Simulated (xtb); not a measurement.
xtb input (GFN2-xTB):

```bash
xtb mol.xyz --gfn 2 --ohess tight --chrg 1 --uhf 0
```
mol.xyz:
```
3

Ga     0.00778550     0.04508861     0.02213650
F     -0.19936256     1.34065299    -1.15379706
F      0.18892857    -1.32737096     1.12052334
```

End of the output:

```
optimized geometry written to: xtbopt.xyz

           -------------------------------------------------
          | TOTAL ENERGY              -10.176491525201 Eh   |
          | TOTAL ENTHALPY            -10.168744071654 Eh   |
          | TOTAL FREE ENERGY         -10.198983002141 Eh   |
          | GRADIENT NORM               0.000193380185 Eh/α |
          | HOMO-LUMO GAP               2.367427016535 eV   |
           -------------------------------------------------

------------------------------------------------------------------------
------------------------------------------------------------------------
 total:
 SCF:
 ANC optimizer:
 analytical hessian:
```
